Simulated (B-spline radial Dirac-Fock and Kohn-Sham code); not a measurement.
**Bh²⁺: non-radiative channels of the 2s vacancy**

System: Bh²⁺, configuration 1s2 2s2 2p6 3s2 3p6 3d10 4s2 4p6 4d10 4f14 5s2 5p6 5d10 5f14 6s2 6p6 6d4 7s1 (predicted ground configuration).

These are calculated numbers from a radial finite-basis atomic code; the model is independent-particle radiative and Coulomb Auger rates from relativistic LDA hole-state orbitals, with Dirac-Fock energies. Kinetic energies are configuration averages from the vacuum level; the two-hole energies are estimated from single-hole states.

```
transition  kinetic energy (eV)  width (meV)  share (%)
   L1-L3M1                129.4         1190        8.0
   L1-L2N6                138.4          194        1.3
   L1-L2N7                166.6          258        1.7
   L1-L2O1                352.8          109        0.7
   L1-L3M2                594.5          374        2.5
   L1-L3M3               2628.8          390        2.6
   L1-L3M4               3336.1         3200       21.4
   L1-L3M5               3710.4         3590       24.0
   L1-L3N1               6693.1          252        1.7
   L1-L3N2               6919.1          103        0.7
   L1-L3N3               7494.9          107        0.7
   L1-L3N4               7846.8          598        4.0
   L1-L3N5               7946.9          666        4.5
   L1-L3N6               8420.0          289        1.9
   L1-L3N7               8448.4          330        2.2
   L1-L3O4               9041.8          136        0.9
   L1-L3O5               9065.7          148        1.0
   L1-M1M1              15612.2          107        0.7
   L1-M1M2              16111.4          233        1.6
   L1-M1M3              18120.4          271        1.8
   L1-M1M4              18832.5          185        1.2
   L1-M1M5              19193.3          197        1.3
   L1-M2M5              19668.3          101        0.7
   L1-M4M5              22397.6          246        1.6
```

Coster-Kronig rates are the weakest part of this model and often come out 1.5 to 2.5 times too large. The listed channels hold 89 % of the non-radiative rate. Summed by principal shells, of 14.9 eV in all: LLM 58.5 %, LLN 18.7 %, LMM 9.8 %, LLO 5.6 %, LMN 4.6 %, LMO 1.2 %.
